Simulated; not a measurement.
Values are calculated unless marked as measured or tabulated.
Fe+, 25 electrons, occupied as [Ar] 3d6 4s1. Code: a radial shooting solver on a logarithmic mesh with Libxc functionals. Model: Dirac Kohn-Sham, PBE, spin-unpolarised, spherical densities, finite nucleus; open shells fill j = l - 1/2 first; Fermi nuclear charge, rms radius 3.7377 fm.

Unscreened Slater integrals over Kohn-Sham orbitals (hartree). Large and small components are both included. Empty in this configuration: 4p1/2.

integral,value
"F0(4s1/2,4s1/2)",0.33282
"F0(4s1/2,3d5/2)",0.41798
"G2(4s1/2,3d5/2)",0.055830
"F0(4s1/2,3d3/2)",0.41826
"G2(4s1/2,3d3/2)",0.055265
"F0(4s1/2,3p3/2)",0.42944
"G1(4s1/2,3p3/2)",0.025329
"F0(4s1/2,4p1/2)",0.29146
"G1(4s1/2,4p1/2)",0.18700
"F0(3d5/2,3d5/2)",0.84110
"F2(3d5/2,3d5/2)",0.38034
"F4(3d5/2,3d5/2)",0.23500
"F0(3d5/2,3d3/2)",0.84325
"F2(3d5/2,3d3/2)",0.38136
"G2(3d5/2,3d3/2)",0.38108
"G4(3d5/2,3d3/2)",0.23547
"F0(3d5/2,3p3/2)",0.93173
"F2(3d5/2,3p3/2)",0.43309
"G1(3d5/2,3p3/2)",0.53697
"G3(3d5/2,3p3/2)",0.32330
"F0(3d5/2,4p1/2)",0.34000
"G3(3d5/2,4p1/2)",0.027476
"F0(3d3/2,3d3/2)",0.84541
"F2(3d3/2,3d3/2)",0.38239
"F0(3d3/2,3p3/2)",0.93438
"F2(3d3/2,3p3/2)",0.43451
"G1(3d3/2,3p3/2)",0.53855
"G3(3d3/2,3p3/2)",0.32431
"F0(3d3/2,4p1/2)",0.34016
"G1(3d3/2,4p1/2)",0.034593
"F0(3p3/2,3p3/2)",1.0502
"F2(3p3/2,3p3/2)",0.52448
"F0(3p3/2,4p1/2)",0.34642
"G2(3p3/2,4p1/2)",0.014657
"F0(4p1/2,4p1/2)",0.26349

Run time: the run behind this took 0.14 s of wall time on one thread (processor not recorded).
